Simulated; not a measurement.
Mulliken charges of CH$_{6}$AlNO, SMILES `[CH3][Al]([NH2])[OH]` from r2SCAN/def2-TZVPP (PBE0-D4/def2-TZVP geometry).

```tsv
atom	x (Å)	y (Å)	z (Å)	charge (e)
C1	-1.256	1.059	-0.080	-0.392
Al2	0.360	-0.012	-0.154	0.664
N3	0.497	-1.553	0.707	-0.480
O4	1.666	0.572	-1.074	-0.443
H5	-1.628	1.277	-1.085	0.070
H6	-1.065	2.024	0.400	0.069
H7	-2.058	0.566	0.475	0.056
H8	-0.240	-1.951	1.266	0.143
H9	1.301	-2.159	0.719	0.138
H10	2.505	0.127	-1.170	0.174
```

Task: By hand: the dipole of these point charges (1 e Å = 4.8032 D).

Result: Σ q r = (0.033, -0.225, 0.120) e Å, of length 0.257 e Å = 1.23 D.

Task: How does the dipole of the full density compare? (An estimate is asked.)

Result: Computed: (0.074, -0.329, 0.166) e Å, 1.81 D; the point charges give 0.68 times that, at 4° from its direction.

Point charges leave out the atoms' own dipoles, such as those of lone pairs, and Mulliken's split depends on the basis, so the two needn't agree.

Wall-clock times of runs on this molecule (10 atoms): PBE0-D4/def2-TZVPP single point, 2.8 s; PBE0-D4/def2-TZVP relaxation, 21 s; PBE0-D4/def2-TZVP vibrational analysis, 2.2 min. They ran on 2 threads (processor not recorded). The program was a development build.
